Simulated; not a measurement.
`C[CH2][Zn][Cl]` + NH₃ → `C[CH2][Zn][NH2]` + HCl at 500 K and 1 bar (ligand exchange at a Zn–Cl bond).

Program: an electronic-structure code. Geometries: PBE0-D4/def2-TZVP. ΔE: electronic, gas phase. CCSD(T)/CBS adds triple-zeta CCSD(T) − MP2 to the extrapolated MP2 energy (def2 sets, frozen cores). This one scheme is used for every species. Scalar relativity is left out up to krypton. Each species was taken in one conformer, which may not be the lowest.

| species | CCSD(T)/CBS energy (Eh) | H − E (kJ/mol) | S (J/(mol·K)) |
| --- | --- | --- | --- |
| `C[CH2][Zn][Cl]` | -2317.32947 | 212.2 | 387.0 |
| NH₃ | -56.50880 | 108.2 | 211.8 |
| `C[CH2][Zn][NH2]` | -1913.40675 | 279.5 | 410.5 |
| HCl | -460.38127 | 32.5 | 201.9 |

H − E and S are ideal-gas, rigid-rotor, harmonic terms from PBE0-D4/def2-TZVP, for one conformer and one mirror image of each species. 1 Eh = 2625.50 kJ/mol, R = 8.31446 J/(mol·K).

Task: By hand: ΔE, ΔH, ΔS and ΔG.

Result: ΔE = (-1913.40675) + (-460.38127) − (-2317.32947) − (-56.50880) = 0.05025 Eh = 131.9 kJ/mol. Δ(H − E) = 279.5 + 32.5 − 212.2 − 108.2 = -8.4, so ΔH = 123.5 kJ/mol. ΔS = 410.5 + 201.9 − 387.0 − 211.8 = 13.6 J/(mol·K). ΔG = 123.5 − 500 × (13.6)/1000 = 116.7 kJ/mol.

Task: By hand: the equilibrium constant, and the temperature at which ΔG would vanish if ΔH and ΔS stayed fixed.

Result: log₁₀ K = −ΔG/(RT ln 10) = -12.2. ΔG = 0 at ΔH/ΔS = 9081 K, far beyond where these terms or the molecules hold.

The number of gas molecules stays the same, so ΔS is small and ΔH decides. A doubt of 5 kJ/mol in ΔE shifts log₁₀ K by 0.5 here. Other conformers and mirror images would add mixing entropy, several J/(mol·K) or more a flexible species. Modes under 60 cm⁻¹, often nearly free rotors, make the harmonic entropy too high. These are equilibria of isolated gas molecules and say nothing of rates. Largest T1 diagnostic: 0.014 (customary marks: 0.02 for closed shells, 0.045 for open ones).

Wall times of runs on species here (2 to 11 atoms): PBE0-D4/def2-TZVP relaxation (4 runs), 0.65 to 53 s each; PBE0-D4/def2-TZVP vibrational analysis (4 runs), 1.5 s to 2.7 min each. They ran on 2 to 4 threads of various AMD EPYC and Arm Neoverse processors (where recorded). Some hosts were shared with other jobs. The program was a development build.
